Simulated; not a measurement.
Values are calculated unless marked as measured or tabulated.
Ionisation ladder of rhenium, from Re to Re6+. Each ion is in the ground configuration listed by NIST, and IE = E(next ion) - E(this ion). Code: a radial shooting solver on a logarithmic mesh with Libxc functionals. Model: Dirac Kohn-Sham, PBEsol, spin-unpolarised, spherical densities, point nucleus; open shells fill j = l - 1/2 first.

species	configuration	E (hartree)	IE, Delta-SCF (eV)	IE, NIST (eV)	kind	error (eV)
Re	[Xe] 4f14 5d5 6s2	-16712.9784	9.204	7.834	exp.	+1.370
Re+	[Xe] 4f14 5d5 6s1	-16712.6402	16.233	16.6	semi-emp.	-0.367
Re2+	[Xe] 4f14 5d5	-16712.0436	26.451	27	theory	-0.549
Re3+	[Xe] 4f14 5d4	-16711.0716	39.787	39	theory	+0.687
Re4+	[Xe] 4f14 5d3	-16709.6094	53.191	52	theory	+1.291
Re5+	[Xe] 4f14 5d2	-16707.6547	67.476	67	theory	+0.476
Re6+	[Xe] 4f14 5d1	-16705.1750	82.523	82.71	semi-emp.	-0.187

Reference values: NIST Atomic Spectra Database (exp. = measured, semi-emp. = semi-empirical, theory = theoretical value adopted there). Errors are taken from the NIST values before rounding. The ionisation energy per charge of the ion left behind rises most, in proportion, at Re3+ ([Xe] 4f14 5d4), from 8.817 to 9.947 eV. Against the entries that are not theoretical the mean signed error is +5.0 % and the largest +17.5 %. Spin polarisation and multiplet splitting are left out, so open shells lie too high by an amount that depends on their filling.

Beside tabulated values, note that spin-unpolarised runs miss the spin-polarisation part of the exchange energy of open shells.

Cost: 8 timed runs behind this took 0.16 to 3.7 s of wall time each (median 0.2 s), on one thread (processor not recorded).
